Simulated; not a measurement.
`[Cl][Zn][Br]` + H–F → `[F][Zn][Br]` + HCl at 500 K and 1 bar (ligand exchange at a Zn–Cl bond).

Isolated molecules relaxed with PBE0-D4/def2-TZVP; ΔE leaves out vibrations. CCSD(T)/CBS adds triple-zeta CCSD(T) − MP2 to the extrapolated MP2 energy (def2 sets, frozen cores). This one scheme is used for every species. For Br outer-core shells are correlated without core-valence functions, which leaves a few kJ/mol of doubt a bond. Scalar relativity is left out up to krypton.

```json
{"species": "`[Cl][Zn][Br]`", "CCSD(T)/CBS energy (Eh)": "-4811.59312", "H − E (kJ/mol)": "32.1", "S (J/(mol·K))": "324.9"}
{"species": "H–F", "CCSD(T)/CBS energy (Eh)": "-100.39570", "H − E (kJ/mol)": "39.4", "S (J/(mol·K))": "188.7"}
{"species": "`[F][Zn][Br]`", "CCSD(T)/CBS energy (Eh)": "-4451.58211", "H − E (kJ/mol)": "32.8", "S (J/(mol·K))": "312.2"}
{"species": "HCl", "CCSD(T)/CBS energy (Eh)": "-460.38127", "H − E (kJ/mol)": "32.5", "S (J/(mol·K))": "201.9"}
```

H − E and S are ideal-gas, rigid-rotor, harmonic terms from PBE0-D4/def2-TZVP. 1 Eh = 2625.50 kJ/mol, R = 8.31446 J/(mol·K).

Task: By hand: ΔE, ΔH, ΔS and ΔG.

Result: ΔE = (-4451.58211) + (-460.38127) − (-4811.59312) − (-100.39570) = 0.02544 Eh = 66.8 kJ/mol. Δ(H − E) = 32.8 + 32.5 − 32.1 − 39.4 = -6.2, so ΔH = 60.6 kJ/mol. ΔS = 312.2 + 201.9 − 324.9 − 188.7 = 0.5 J/(mol·K). ΔG = 60.6 − 500 × (0.5)/1000 = 60.4 kJ/mol.

Task: By hand: the equilibrium constant, and the temperature at which ΔG would vanish if ΔH and ΔS stayed fixed.

Result: log₁₀ K = −ΔG/(RT ln 10) = -6.3. ΔG = 0 at ΔH/ΔS = 121200 K, far beyond where these terms or the molecules hold.

The number of gas molecules stays the same, so ΔS is small and ΔH decides. A doubt of 5 kJ/mol in ΔE shifts log₁₀ K by 0.5 here. These are equilibria of isolated gas molecules and say nothing of rates. Largest T1 diagnostic: 0.014 (customary marks: 0.02 for closed shells, 0.045 for open ones).

Wall-clock times of runs on species here (2 to 3 atoms): PBE0-D4/def2-TZVP relaxation (4 runs), 0.65 to 8 s each; PBE0-D4/def2-TZVP vibrational analysis (4 runs), 1.2 to 23 s each. They ran on 2 to 4 threads of Arm Neoverse V1 or Arm Neoverse V2 (where recorded). Some hosts were shared with other jobs. The program was a development build.
